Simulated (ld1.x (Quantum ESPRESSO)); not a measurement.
**Scattering properties, ultrasoft potential for Ga (Z = 31)**

gallium (Ga), ultrasoft, made with ld1.x (Quantum ESPRESSO) 7.5 (PBE, scalar-relativistic). Core [Ar] 3d10, reference 4s2 4p1. Waves: 4s (bound): rcut 1.30, rcutus 1.80 bohr; 4s channel at 1.8 Ry: rcut 1.30, rcutus 1.80 bohr; 4p (bound): rcut 2.10, rcutus 2.55 bohr; 4p channel at 0.25 Ry: rcut 2.10, rcutus 2.55 bohr. Local part: all-electron potential smoothed inside 1.40 bohr (lloc = -1). Core correction: none. Augmentation charge: PSQ, inside the norm-conserving radii.

The phase is arctan(r·u′/u) with u = r·R(r), unwrapped; energies in Ry, scanned from -3 to 5 Ry. A pole is an energy at which the radial function vanishes at the test radius. The pseudo phase is shifted by a multiple of π to meet the all-electron one at the reference energy, and phase errors are pseudo minus all-electron; the curves can meet again beyond the range given. Levels narrower than the energy grid can be missing from the lists of poles.

**Question.** For each channel, where are the poles, and over which energies does the pseudopotential scatter like the atom?

**Answer.**

```json
{"channel": "s", "radius (bohr)": "2.75", "reference energy (Ry)": "-0.66", "poles, all-electron": "0.23", "poles, pseudo": "0.23, 4.83", "unbroken range about the reference energy with phases within 0.05 rad": "below 4.7", "phase error 1 Ry above the reference energy (rad)": "-0.000"}
{"channel": "p", "radius (bohr)": "2.75", "reference energy (Ry)": "-0.19", "poles, all-electron": "1.26", "poles, pseudo": "1.26", "unbroken range about the reference energy with phases within 0.05 rad": "below 3.2", "phase error 1 Ry above the reference energy (rad)": "-0.000"}
```

Phases in the p channel:

```json
{"E (Ry)": "-3.00", "all-electron": "1.339", "pseudo": "1.339"}
{"E (Ry)": "-2.52", "all-electron": "1.312", "pseudo": "1.312"}
{"E (Ry)": "-2.04", "all-electron": "1.273", "pseudo": "1.273"}
{"E (Ry)": "-1.56", "all-electron": "1.211", "pseudo": "1.211"}
{"E (Ry)": "-1.08", "all-electron": "1.091", "pseudo": "1.091"}
{"E (Ry)": "-0.60", "all-electron": "0.771", "pseudo": "0.770"}
{"E (Ry)": "-0.12", "all-electron": "-0.395", "pseudo": "-0.395"}
{"E (Ry)": "0.36", "all-electron": "-1.239", "pseudo": "-1.239"}
{"E (Ry)": "0.84", "all-electron": "-1.473", "pseudo": "-1.473"}
{"E (Ry)": "1.32", "all-electron": "-1.582", "pseudo": "-1.582"}
{"E (Ry)": "1.80", "all-electron": "-1.657", "pseudo": "-1.658"}
{"E (Ry)": "2.28", "all-electron": "-1.727", "pseudo": "-1.731"}
{"E (Ry)": "2.76", "all-electron": "-1.812", "pseudo": "-1.827"}
{"E (Ry)": "3.24", "all-electron": "-1.953", "pseudo": "-2.010"}
{"E (Ry)": "3.72", "all-electron": "-2.288", "pseudo": "-2.643"}
{"E (Ry)": "4.20", "all-electron": "-3.303", "pseudo": "-4.043"}
{"E (Ry)": "4.68", "all-electron": "-4.148", "pseudo": "-4.458"}
```

The calculation behind this took 0.56 s of wall time on one thread (processor not recorded).
